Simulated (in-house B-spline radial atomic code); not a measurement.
Orbital energies and mean radii along the 23-electron series, configuration 1s2 2s2 2p6 3s2 3p6 3d3/2(4) 3d5/2(1). The effective charge is n√(-2ε), a non-relativistic measure. Computed with an all-electron radial atomic-structure program (B-spline basis): Dirac-Hartree-Fock, jj configuration that fills j = l - 1/2 first, finite nuclei.

```
  ion   Z  energy of 3p3/2 (Eh)  mean radius of 3p3/2 (bohr)  energy of 2p3/2 (Eh)  mean radius of 2p3/2 (bohr)  energy of 3s1/2 (Eh)  mean radius of 3s1/2 (bohr)  energy of 2p1/2 (Eh)  mean radius of 2p1/2 (bohr)  effective charge of 3p3/2
Pt55+  78               -214.81                      0.18178               -558.37                     0.066975               -240.07                       0.1786               -623.42                     0.058831                     62.182
Au56+  79                  -222                      0.17895               -575.45                      0.06602               -248.48                      0.17553               -644.47                     0.057755                     63.213
Hg57+  80                -229.3                      0.17621                -592.8                     0.065091               -257.06                      0.17253                  -666                     0.056702                     64.246
Tl58+  81               -236.74                      0.17354               -610.41                     0.064184               -265.83                      0.16961                  -688                     0.055672                     65.278
Pb59+  82               -244.29                      0.17095               -628.29                     0.063301               -274.79                      0.16676                -710.5                     0.054664                     66.312
Bi60+  83               -251.98                      0.16842               -646.44                      0.06244               -283.94                      0.16398                -733.5                     0.053677                     67.347
Po61+  84               -259.78                      0.16597               -664.86                       0.0616               -293.28                      0.16126               -757.01                      0.05271                     68.382
At62+  85               -267.71                      0.16358               -683.56                      0.06078               -302.82                      0.15861               -781.05                     0.051762                     69.418
Rn63+  86                     ?                            ?                     ?                            ?                     ?                            ?                     ?                            ?                          ?
Fr64+  87               -283.96                      0.15898               -721.76                     0.059198                -322.5                      0.15349               -830.76                     0.049921                     71.493
Ra65+  88               -292.27                      0.15676               -741.26                     0.058435               -332.65                      0.15101               -856.46                     0.049026                     72.532
Ac66+  89               -300.71                      0.15461               -761.04                     0.057689               -343.01                      0.14858               -882.73                     0.048147                     73.571
Th67+  90               -309.27                       0.1525                -781.1                      0.05696               -353.59                       0.1462                -909.6                     0.047284                     74.612
Pa68+  91               -317.97                      0.15045               -801.42                     0.056248                -364.4                      0.14387               -937.09                     0.046436                     75.653
 U69+  92               -326.79                      0.14844               -822.03                     0.055551               -375.42                       0.1416               -965.19                     0.045602                     76.696
Np70+  93               -335.74                      0.14649                -842.9                      0.05487               -386.69                      0.13936               -993.95                     0.044781                     77.739
Pu71+  94               -344.83                      0.14457               -864.06                     0.054203               -398.18                      0.13717              -1023.36                     0.043974                     78.784
Am72+  95                     ?                            ?                     ?                            ?                     ?                            ?                     ?                            ?                          ?
Cm73+  96                     ?                            ?                     ?                            ?                     ?                            ?                     ?                            ?                          ?
Bk74+  97               -372.85                      0.13909               -929.18                     0.052286               -434.16                      0.13084              -1115.81                     0.041626                     81.923
Cf75+  98               -382.46                      0.13735               -951.45                     0.051674               -446.66                       0.1288               -1148.1                     0.040866                     82.972
Es76+  99                -392.2                      0.13564               -973.99                     0.051074               -459.43                       0.1268              -1181.16                     0.040116                     84.021
```

(1) Fill in the row of Rn63+.

(2) Fill in the row of Am72+.

(3) Fill in the row of Cm73+.

(4) How does the screening of 3p3/2 change?

## Answers

(1) energy of 3p3/2 (Eh): -275.77; mean radius of 3p3/2 (bohr): 0.16125; energy of 2p3/2 (Eh): -702.52; mean radius of 2p3/2 (bohr): 0.05998; energy of 3s1/2 (Eh): -312.55; mean radius of 3s1/2 (bohr): 0.15602; energy of 2p1/2 (Eh): -805.63; mean radius of 2p1/2 (bohr): 0.050833; effective charge of 3p3/2: 70.455.

(2) energy of 3p3/2 (Eh): -354.04; mean radius of 3p3/2 (bohr): 0.14271; energy of 2p3/2 (Eh): -885.49; mean radius of 2p3/2 (bohr): 0.05355; energy of 3s1/2 (Eh): -409.91; mean radius of 3s1/2 (bohr): 0.13502; energy of 2p1/2 (Eh): -1053.47; mean radius of 2p1/2 (bohr): 0.04318; effective charge of 3p3/2: 79.829.

(3) energy of 3p3/2 (Eh): -363.38; mean radius of 3p3/2 (bohr): 0.14088; energy of 2p3/2 (Eh): -907.2; mean radius of 2p3/2 (bohr): 0.052912; energy of 3s1/2 (Eh): -421.91; mean radius of 3s1/2 (bohr): 0.13291; energy of 2p1/2 (Eh): -1084.28; mean radius of 2p1/2 (bohr): 0.042397; effective charge of 3p3/2: 80.875.

(4) Z less the effective charge goes from 15.82 at Z = 78 to 14.98 at Z = 99; as the effective charge is taken from the energy by the non-relativistic formula, relativistic binding enters this too.

Timing: 22 timed runs behind this took 0.24 to 1.2 s of wall time each (median 0.36 s), on one thread (processor not recorded).
